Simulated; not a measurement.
Reactions of CBF2N (`N#CB(F)F`).

Isolated molecules relaxed with PBE0-D4/def2-TZVP; ΔE leaves out vibrations. CBS: MP2 limit from def2 TZ/QZ plus the TZ coupled-cluster correction, frozen cores. This one scheme is used for every species. Functionals use def2-TZVPP. For Br, Ga, Mg outer-core shells are correlated without core-valence functions, which leaves a few kJ/mol of doubt a bond. Scalar relativity is left out up to krypton. Each species was taken in one conformer, which may not be the lowest. Close contacts that the SMILES don't draw, and that count in the energies: B···Cl 2.26 Å in `ClC1BCC1`.

| reaction | CCSD(T)/CBS(def2) (kJ/mol) |
| --- | --- |
| `N#CB(F)F` + `N[SiH3]` → `FB(F)N[SiH3]` + `C#N` | -88 |
| `N#CB(F)F` + `N=C=O` → `O=C=NB(F)F` + `C#N` | -68 |
| `N#CB(F)F` + `OCO` → `N#COCO` + `FBF` | 115 |
| `N#CB(F)F` + `ClC1BCC1` → `N#CB(F)Cl` + `FC1BCC1` | ? |
| `N#CB(F)F` + `[MgH][Br]` → `N#CBF` + `[F][Mg][Br]` | -32 |
| `N#CB(F)F` + `[OH][GaH2]` → `N#C[O][GaH2]` + `FBF` | 82 |
| `N#CB(F)F` + CH₃SH → `CSB(F)F` + `C#N` | ? |
| `N#CB(F)F` + `CNB(Cl)Cl` → `CNB(F)F` + `N#CB(Cl)Cl` | 13 |

(1) Fill in the missing values. (Best estimate.)

Largest T1 diagnostic: 0.018, for `N=C=O`.

## Answers

(1) Computed: `N#CB(F)F` + `ClC1BCC1` → `N#CB(F)Cl` + `FC1BCC1`: +85.6 kJ/mol; `N#CB(F)F` + CH₃SH → `CSB(F)F` + `C#N`: -38.1 kJ/mol.

Wall times of runs on species here (3 to 11 atoms): PBE0-D4/def2-TZVPP single point (22 runs), 0.3 to 3.8 s each on 2 to 4 threads; PBE0-D4/def2-TZVP vibrational analysis (19 runs), 3.6 s to 2.9 min each on 2 to 4 threads, plus one NVIDIA H100 GPU for one of the runs. They ran on various AMD EPYC, Arm Neoverse and Intel Xeon processors (where recorded). Some hosts and some GPUs were shared, and the program was a development build.
